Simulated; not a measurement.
The same path of ClH3Sn + H (6 atoms, charge 0, multiplicity 2) was run 3 times with different band settings. Lost on the way: Sn1–Cl2. Made: Cl2–H6.

The calculation used UKS PBE-D4/def2-SVP.

Relaxed end points:

```xyz
6
Properties=species:S:1:pos:R:3
Sn 0.003 0.000 -0.190
Cl 0.021 0.000 2.189
H 1.654 0.000 -0.688
H -0.828 1.433 -0.669
H -0.828 -1.433 -0.669
H -0.019 0.000 5.279
```

```xyz
6
Properties=species:S:1:pos:R:3
Sn 0.000 0.000 -0.262
Cl 0.003 0.000 3.396
H 1.636 0.000 -0.861
H -0.819 1.417 -0.859
H -0.819 -1.417 -0.859
H 0.001 0.000 4.697
```

Common settings: movable images 5; climbing image yes; spring 5.0 eV/Å²; start path through a guess of the saddle point; end points relaxed.

| run | optimiser | force threshold | iteration limit | largest step |
| --- | --- | --- | --- | --- |
| 1 | quadratic models (default) | 0.03 eV/Å | 54 | default |
| 2 | quadratic models (default) | 0.2 eV/Å | 60 | default |
| 3 | fire | 0.03 eV/Å | 60 | 0.5 Å |

(1) What does each run give, and how far can it be trusted?

Results:

(1) Run 1: converged after 9 iterations, highest image 0.125 eV above the first end. A vibrational analysis at the climbing image gives one clearly imaginary mode, 560i cm⁻¹: a first-order saddle point.
Run 2: converged after 8 iterations, highest image 0.125 eV above the first end. The threshold of 0.2 eV/Å is loose, so the images may lie well off the minimum-energy path. Another band between the same ends (5 images) ends at a top of the same energy, where a vibrational analysis finds 1 clearly imaginary mode.
Run 3: converged after 40 iterations, highest image 0.125 eV above the first end. Another band between the same ends (5 images) ends at a top of the same energy, where a vibrational analysis finds 1 clearly imaginary mode.

Wall-clock times: PBE-D4/def2-SVP relaxation (2 runs, 6 atoms), 16 to 24 s each; PBE-D4/def2-SVP vibrational analysis, 31 s; PBE-D4/def2-SVP path search (3 runs, 6 atoms), 98 s to 7.9 min each. They ran on one thread of Intel Xeon Platinum 8259CL (Skylake/Cascade Lake). Launch command: `dft run input.yaml --threads 1 --pin off --max-ram 2048MiB --backend cpu --events-out ev --progress --plain --runs-dir out`. The times give a sense of scale, and aren't a controlled comparison. The hosts were shared with other jobs. The program was a development build.
